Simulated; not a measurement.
Reactions of CH$_{7}$BFGeN (`B[NH][GeH]([CH3])[F]`).

Calculated with an electronic-structure code (gas phase, PBE0-D4/def2-TZVP geometries, no zero-point term in ΔE). CBS: MP2 limit from def2 TZ/QZ plus the TZ coupled-cluster correction, frozen cores. This one scheme is used for every species. DFT in def2-TZVPP. B3LYP here is the variant with VWN-RPA as its local correlation; programs differ in this. For Br, Ge outer-core shells are correlated without core-valence functions, which leaves a few kJ/mol of doubt a bond. Scalar relativity is left out up to krypton. Each species was taken in one conformer, which may not be the lowest. Close contacts that the SMILES don't draw, and that count in the energies: O···B 1.66 Å in `BC(O)O`; B···O 1.72 Å in `BOC(B)O`.

```csv
reaction,CCSD(T)/CBS(def2) (kcal/mol)
`B[NH][GeH]([CH3])[F]` + `OB[SiH3]` → `BOB[SiH3]` + `[CH3][GeH]([NH2])[F]`,7.7
`B[NH][GeH]([CH3])[F]` + `[CH3][Al]([CH3])[NH2]` → `[CH3][GeH]([NH2])[F]` + `B[NH][Al]([CH3])[CH3]`,1.9
`B[NH][GeH]([CH3])[F]` + HBr → `[CH3][GeH]([F])[Br]` + `BN`,-16.6
`B[NH][GeH]([CH3])[F]` + `CC[O][GeH3]` → `CC[O][GeH]([CH3])[F]` + `B[NH][GeH3]`,-1.9
`B[NH][GeH]([CH3])[F]` + `COCN` → `BNCOC` + `[CH3][GeH]([NH2])[F]`,?
`B[NH][GeH]([CH3])[F]` + `N=C=O` → `BN=C=O` + `[CH3][GeH]([NH2])[F]`,7.1
`B[NH][GeH]([CH3])[F]` + `CSC(C)(C)C` → `BSC` + `[CH3][GeH]([F])[NH]C(C)(C)C`,?
`B[NH][GeH]([CH3])[F]` + `BC(O)O` → `BOC(B)O` + `[CH3][GeH]([NH2])[F]`,?
`B[NH][GeH]([CH3])[F]` + HCl → `[CH3][GeH]([F])[Cl]` + `BN`,-14.9
`B[NH][GeH]([CH3])[F]` + `C=C[SiH2]O` → `[CH3][GeH]([OH])[F]` + `BN[SiH2]C=C`,4.1
```

Q: Fill in the missing values. (An estimate is asked.)

A: The calculation gave: `B[NH][GeH]([CH3])[F]` + `COCN` → `BNCOC` + `[CH3][GeH]([NH2])[F]`: -1.2 kcal/mol; `B[NH][GeH]([CH3])[F]` + `CSC(C)(C)C` → `BSC` + `[CH3][GeH]([F])[NH]C(C)(C)C`: +13.2 kcal/mol; `B[NH][GeH]([CH3])[F]` + `BC(O)O` → `BOC(B)O` + `[CH3][GeH]([NH2])[F]`: +4.5 kcal/mol.

Largest T1 diagnostic: 0.018, for `N=C=O`.

Wall times of runs on species here (2 to 22 atoms): PBE0-D4/def2-TZVPP single point (26 runs), 0.2 to 5.5 s each on 2 to 6 threads, plus one NVIDIA H100 GPU for 3 of the runs; PBE0-D4/def2-TZVP vibrational analysis (20 runs), 1.5 s to 5 min each on 2 to 4 threads. They ran on various AMD EPYC and Arm Neoverse processors (where recorded). Some hosts and some GPUs were shared with other jobs. The program was a development build.
